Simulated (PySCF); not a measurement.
# Magnetisability: Cu(PH3)(CN) (N#[C][Cu]<-[PH3], CH₃CuNP)

Cartesian coordinates in Å; atom numbers follow the order of the lines, from 1:
```xyz
7

Cu    0.0026    0.0167   -0.8777
P    -0.0036   -0.0100    1.3597
H    -0.9073   -0.7889    2.0581
H    -0.2189    1.1419    2.0923
H     1.1103   -0.4190    2.0684
C     0.0085    0.0282   -2.7735
N     0.0083    0.0310   -3.9272
```

Computed with PySCF 2.14.0, GIAO KT3/def2-SVP (def2-TZVP on Cu) magnetisability, rotational g tensor and spin-rotation constants, non-relativistic, gas phase. Geometry: GFN2-xTB.

Task: How diamagnetic is it, and how anisotropic?

Result: Isotropic -977 × 10⁻³⁰ J/T², or -58.8 × 10⁻⁶ cm³/mol; principal values -1086, -922, -922 × 10⁻³⁰ J/T², anisotropy 164 × 10⁻³⁰ J/T² (root of half the summed squared differences of the principal values). The susceptibility is in cgs units.

Task: Split it along the inertial axes a, b, c into diamagnetic and paramagnetic parts about the centre of mass, with the quadrupole moment.

Result: 
```tsv
axis	χ (10⁻⁶ cm³/mol)	diamagnetic (10⁻⁶ cm³/mol)	paramagnetic (10⁻⁶ cm³/mol)	summed x² of all electrons (Å²)	quadrupole Θ (D Å)
a	-65.4	-83.7	18.3	196.3	-9.79
b	-55.5	-874.8	819.3	9.9	+4.89
c	-55.5	-874.8	819.3	9.9	+4.89
```
Anisotropies 2χaa − χbb − χcc = -19.8 and 2χbb − χaa − χcc = +9.9 × 10⁻⁶ cm³/mol. Θ is traceless in Buckingham's convention.

Task: And the rotational g tensor?

Result: 
```
axis  rotational constant (GHz)        g  nuclear part  electronic part
   a                   119.1828  -0.0271        0.9992          -1.0263
   b                     1.4214  -0.0127        0.5344          -0.5471
   c                     1.4214  -0.0127        0.5344          -0.5471
```
Prolate top; isotopes 12C, 63Cu, 1H, 14N, 31P; no vibrational averaging.

The PySCF run behind this (7 atoms in its input) needed 9.2 s of wall time on one thread of AMD EPYC 9R45, with a peak memory of 0.91 GiB. The host was shared, so the time is rough.
